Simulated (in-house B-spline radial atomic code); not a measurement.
Response of Mc IV (Mc3+) as one setting changes: the share of exact exchange in a PBE hybrid. A dash marks a strongly mixed or unbound state. Computed with a B-spline radial code for spherical atoms: linear response of the closed shell [Rn] 5f14 6d10 7s2 with the functional's adiabatic kernel; scalar-relativistic (spin-free one-electron X2C), finite nucleus, no spin-orbit coupling, no double excitations, S, P, D and F terms only; shells from n = 5 respond. Only terms of natural parity with L up to 3 were computed.

The configuration is carried over from the isoelectronic series.

Spin-orbit coupling is strong here, so these LS terms don't match observed levels.

```
share of exact exchange in a PBE hybrid  lowest 1P (eV)  lowest 3P, Tamm-Dancoff (eV)  minus highest occupied level (eV)  α (bohr³)
                                      0  7s → 7p 17.912                7s → 7p 16.051                              42.92      9.326
                                    0.1  7s → 7p 17.936                7s → 7p 16.006                              43.43      9.348
                                    0.2  7s → 7p 17.956                7s → 7p 15.960                              43.94      9.371
                                    0.3               ?                             ?                                  ?          ?
                                    0.4  7s → 7p 17.988                7s → 7p 15.865                              44.97      9.423
                                    0.5               ?                             ?                                  ?          ?
                                    0.6  7s → 7p 18.008                7s → 7p 15.766                              45.99      9.481
                                    0.7  7s → 7p 18.013                7s → 7p 15.716                              46.50      9.512
                                    0.8  7s → 7p 18.014                7s → 7p 15.664                              47.01      9.546
                                    0.9  7s → 7p 18.013                7s → 7p 15.612                              47.52      9.581
                                      1  7s → 7p 18.008                7s → 7p 15.559                              48.03      9.617
```

Question: What belongs in the row for 0.3?

Answer: lowest 1P (eV): 7s → 7p 17.974; lowest 3P, Tamm-Dancoff (eV): 7s → 7p 15.913; minus highest occupied level (eV): 44.46; α (bohr³): 9.396.

Question: What belongs in the row for 0.5?

Answer: lowest 1P (eV): 7s → 7p 18.000; lowest 3P, Tamm-Dancoff (eV): 7s → 7p 15.816; minus highest occupied level (eV): 45.48; α (bohr³): 9.451.

Run times: 6 timed runs behind this took 5.8 to 7.7 s of wall time each (median 7.5 s), on one thread of Arm Neoverse N1. The hosts were shared, so the times are rough.
